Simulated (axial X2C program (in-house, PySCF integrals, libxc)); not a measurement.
**Low determinants of LvCl at the PBE0 level, two-component**

Computed with an axial X2C code built on PySCF integrals. Two-component (2c) means X2C with spin–orbit coupling and atomic mean-field two-electron Coulomb and Gaunt terms. Basis: Lv dyall-cv3z [14s16p11d8f1g], Cl dyall-av3z [9s8p3d2f] (cores contracted in-house); Gaussian nuclei, density fitting, unrestricted open shells. Masses: Lv 293 u (mass number), Cl 34.969 u.

Search at 2.740 Å (vertical energies from the lowest determinant):

```csv
ΔE (eV),state,electrons beyond evenly filled partner blocks,"electrons in ±ω = 1/2, 3/2, 5/2, 7/2"
0.00,Ω = 3/2,ω = 3/2,74 39 16 4
1.04,Ω = 1/2,ω = 1/2,75 38 16 4
3.63,Ω = 1/2,ω = 1/2,73 40 16 4
3.87,Ω = 1/2,"2 × ω = -1/2, ω = 3/2",74 39 16 4
3.98,Ω = 5/2,"2 × ω = 1/2, ω = 3/2",74 39 16 4
4.28,Ω = 7/2,"ω = 1/2, 2 × ω = 3/2",75 38 16 4
4.33,Ω = 5/2,"ω = -1/2, 2 × ω = 3/2",75 38 16 4
```

Lowest determinant, Ω = 3/2 (⟨Sz⟩ = 0.55, ⟨Lz⟩ = 0.95 at PBE0): Re = 2.702 Å, ωe = 260.6 cm⁻¹.

The determinant in row 2 of the search, Ω = 1/2 (⟨Sz⟩ = 0.31, ⟨Lz⟩ = 0.19 at PBE0), was followed along the bond at PBE0; measured from the minimum of the lowest determinant it gives:

Te = 1.001 eV (8077 cm⁻¹), Re = 2.855 Å, ωe = 216.0 cm⁻¹.

Compare the bond of the determinant in row 2 with that of the lowest one.

At PBE0 its Re is 0.153 Å longer and its force constant, which goes as ωe², is 0.69 times that of the lowest determinant. T0 ≈ Te + Δωe/2 = 8077 + (-22) = 8055 cm⁻¹.

The search compares states at one distance, so a state with another bond length can lie lower; it is not exhaustive and yields mostly the lowest determinant of each block pattern, so other components and higher states of one pattern are missing. These are energies of single determinants, not of spin-adapted states; PBE0 term energies can be off by some tenths of an eV, and the functional has no current term.

Time and hardware: 3 timed runs behind this (inputs of 2 atoms) took 14 to 41 s of wall time each, on one thread of Intel Xeon at 2.3 GHz. The hosts were shared with other jobs, which can slow a run.
